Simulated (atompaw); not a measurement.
# F (Z = 9): variants of one PAW (atompaw) potential

Base potential:

fluorine, PAW, made with atompaw 4.2.0.5 (LDA (PW92), non-relativistic). Core [He], reference 2s1.5 2p5.5. Waves: 2s (bound): rc 0.90 bohr; 2s channel at 1.2 Ry: rc 0.90 bohr; 2p (bound): rc 1.65 bohr; 2p channel at 4.45 Ry: rc 1.65 bohr. Local part: vpsmatchnc scheme with l = 2 at 0 Ry, radius 1.10 bohr. Core correction: smooth core density matched at 1.20 bohr. Augmentation charge: sinc compensation charge, radius 1.35 bohr; PAW radius 1.65 bohr; waves and projectors: custom rrkj vanderbiltortho.

All-electron outer shells of the reference configuration (LDA (PW92), non-relativistic, ld1.x):

| shell | level (eV) | outermost node (bohr) | outermost maximum (bohr) |
| --- | --- | --- | --- |
| 2s | -29.81 | 0.24 | 0.77 |
| 2p | -11.51 | – | 0.71 |

Cutoffs, loose and tight: the cutoffs (Ry, on a coarse ladder) from which the occupation-weighted sum of valence levels, in a spherical-Bessel basis at the reference potential, stays within 10 and 1 mRy of its value at 400 Ry. They see the waves, projectors and local potential, not the compensation charge or the core. A dash means not determined.

| change | outcome | cutoff, loose | cutoff, tight | bound ghosts |
| --- | --- | --- | --- | --- |
| base | generated | 30 Ry | 55 Ry | none |
| all radii scaled by about 0.76 (s 0.68, p 1.26 bohr); local potential vpsmatchnc scheme with l = 2 at 0 Ry, radius 0.84 bohr; augmentation sinc compensation charge, radius 1.04 bohr; PAW radius 1.26 bohr; waves and projectors: custom rrkj vanderbiltortho; core correction smooth core density matched at 0.92 bohr | failed: atompaw: The overlap operator has at least one negative eigenvalue! | – | – | – |
| all radii scaled by about 0.85 (s 0.76, p 1.40 bohr); local potential vpsmatchnc scheme with l = 2 at 0 Ry, radius 0.94 bohr; augmentation sinc compensation charge, radius 1.16 bohr; PAW radius 1.40 bohr; waves and projectors: custom rrkj vanderbiltortho; core correction smooth core density matched at 1.02 bohr | failed: atompaw: The overlap operator has at least one negative eigenvalue! | – | – | – |
| all radii scaled by about 1.22 (s 1.10, p 2.00 bohr); local potential vpsmatchnc scheme with l = 2 at 0 Ry, radius 1.34 bohr; augmentation sinc compensation charge, radius 1.64 bohr; PAW radius 2.00 bohr; waves and projectors: custom rrkj vanderbiltortho; core correction smooth core density matched at 1.46 bohr | generated | 30 Ry | 40 Ry | none |
| all radii scaled by about 1.31 (s 1.18, p 2.16 bohr); local potential vpsmatchnc scheme with l = 2 at 0 Ry, radius 1.44 bohr; augmentation sinc compensation charge, radius 1.76 bohr; PAW radius 2.16 bohr; waves and projectors: custom rrkj vanderbiltortho; core correction smooth core density matched at 1.56 bohr | generated | 30 Ry | 40 Ry | none |

**Question.** What comes out with this change to the base: all radii scaled by about 1.07 (s 0.96, p 1.78 bohr); local potential vpsmatchnc scheme with l = 2 at 0 Ry, radius 1.18 bohr; augmentation sinc compensation charge, radius 1.46 bohr; PAW radius 1.78 bohr; waves and projectors: custom rrkj vanderbiltortho; core correction smooth core density matched at 1.30 bohr?

**Answer.** outcome: generated; cutoff, loose: 35 Ry; cutoff, tight: 50 Ry; bound ghosts: none.

**Question.** What comes out with this change to the base: all radii scaled by about 0.92 (s 0.82, p 1.52 bohr); local potential vpsmatchnc scheme with l = 2 at 0 Ry, radius 1.02 bohr; augmentation sinc compensation charge, radius 1.24 bohr; PAW radius 1.52 bohr; waves and projectors: custom rrkj vanderbiltortho; core correction smooth core density matched at 1.10 bohr?

**Answer.** outcome: generated; cutoff, loose: 30 Ry; cutoff, tight: 60 Ry; bound ghosts: none.

**Question.** What comes out with this change to the base: all radii scaled by about 1.15 (s 1.04, p 1.90 bohr); local potential vpsmatchnc scheme with l = 2 at 0 Ry, radius 1.26 bohr; augmentation sinc compensation charge, radius 1.54 bohr; PAW radius 1.90 bohr; waves and projectors: custom rrkj vanderbiltortho; core correction smooth core density matched at 1.38 bohr?

**Answer.** outcome: generated; cutoff, loose: 30 Ry; cutoff, tight: 45 Ry; bound ghosts: none.

Reading the sweep of the scale of all radii (base = 1) (base included, trends over the rows without a ghost): The loose cutoff stays near 30 Ry. The generation fails at 0.76, 0.85.

Timing: 8 timed runs behind this (2 unconverged or failed) lasted 0.26 to 1 s of wall time each (median 0.88 s), on one thread (processor not recorded).
